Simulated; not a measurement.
Values are calculated unless marked as measured or tabulated.
Species: the thallium ion Tl2+. Configuration: [Xe] 4f14 5d10 6s1.

Code: a radial shooting solver on a logarithmic mesh with Libxc functionals. Model: Dirac Kohn-Sham, LDA (Slater exchange, VWN5 correlation), spin-unpolarised, spherical densities, point nucleus.

Energy parts (hartree):
part                       energy
total                 -20276.8760
kinetic                23499.6770
electron-nucleus      -51204.7072
Hartree                 7798.4882
exchange-correlation    -370.3339

Orbitals (lengths in bohr, moments of r in powers of bohr; r(90%) holds 90 % of the orbital's charge):
| orbital | occ. | eigenvalue (hartree) | <r^4> | <r> | <r^2> | r(90%) |
|---|---|---|---|---|---|---|
| 1s1/2 | 2 | -3139.903 | 3.762e-07 | 0.01632 | 0.0003691 | 0.0299 |
| 2s1/2 | 2 | -559.1733 | 0.00005421 | 0.06809 | 0.005552 | 0.107 |
| 2p1/2 | 2 | -536.8663 | 0.00003204 | 0.05591 | 0.003914 | 0.0934 |
| 2p3/2 | 4 | -461.0220 | 0.00005097 | 0.06470 | 0.005098 | 0.105 |
| 3s1/2 | 2 | -133.9447 | 0.001964 | 0.1771 | 0.03602 | 0.261 |
| 3p1/2 | 2 | -123.8787 | 0.001704 | 0.1675 | 0.03276 | 0.252 |
| 3p3/2 | 4 | -107.0207 | 0.002398 | 0.1836 | 0.03913 | 0.275 |
| 3d3/2 | 4 | -90.38151 | 0.001577 | 0.1596 | 0.02988 | 0.248 |
| 3d5/2 | 6 | -86.77924 | 0.001747 | 0.1644 | 0.03161 | 0.255 |
| 4s1/2 | 2 | -30.38120 | 0.04344 | 0.3917 | 0.1734 | 0.562 |
| 4p1/2 | 2 | -26.04832 | 0.04598 | 0.3932 | 0.1762 | 0.571 |
| 4p3/2 | 4 | -21.94027 | 0.06399 | 0.4278 | 0.2081 | 0.620 |
| 4d3/2 | 4 | -14.86256 | 0.07466 | 0.4336 | 0.2173 | 0.647 |
| 4d5/2 | 6 | -14.09623 | 0.08242 | 0.4448 | 0.2285 | 0.663 |
| 4f5/2 | 6 | -4.94853 | 0.1337 | 0.4645 | 0.2595 | 0.740 |
| 4f7/2 | 8 | -4.77936 | 0.1415 | 0.4711 | 0.2668 | 0.751 |
| 5s1/2 | 2 | -5.47470 | 1.075 | 0.8768 | 0.8625 | 1.25 |
| 5p1/2 | 2 | -4.01502 | 1.487 | 0.9402 | 0.9983 | 1.36 |
| 5p3/2 | 4 | -3.26348 | 2.204 | 1.035 | 1.211 | 1.50 |
| 5d3/2 | 4 | -1.27848 | 7.438 | 1.336 | 2.077 | 2.03 |
| 5d5/2 | 6 | -1.19506 | 8.679 | 1.386 | 2.238 | 2.11 |
| 6s1/2 | 1 | -0.94861 | 48.72 | 2.261 | 5.735 | 3.26 |
| 6p1/2 | 0 | -0.65510 | 99.00 | 2.679 | 8.085 | 3.90 |
| 6p3/2 | 0 | -0.58003 | 141.7 | 2.941 | 9.718 | 4.27 |
| 7s1/2 | 0 | -0.31415 | 1242 | 5.150 | 29.62 | 7.31 |

The highest occupied level is 6s1/2 at -25.813 eV. The density falls to 0.001 e/bohr^3 at r = 3.60 bohr. For comparison, the ionisation energy in NIST's Atomic Spectra Database is 29.852 eV (measured). In exact Kohn-Sham theory the highest level is minus the ionisation energy, but local and semilocal functionals leave it too shallow, through self-interaction and a potential that decays too fast; potentials with the right tail come closer. Summed over all electrons, <r^2> = 44.14 bohr^2, which gives a Langevin (diamagnetic) susceptibility term of -35 x 10^-6 cm^3/mol.

Beside tabulated values, note that spin-unpolarised runs miss the spin-polarisation part of the exchange energy of open shells.

The run behind this took 0.35 s of wall time on one thread (processor not recorded).
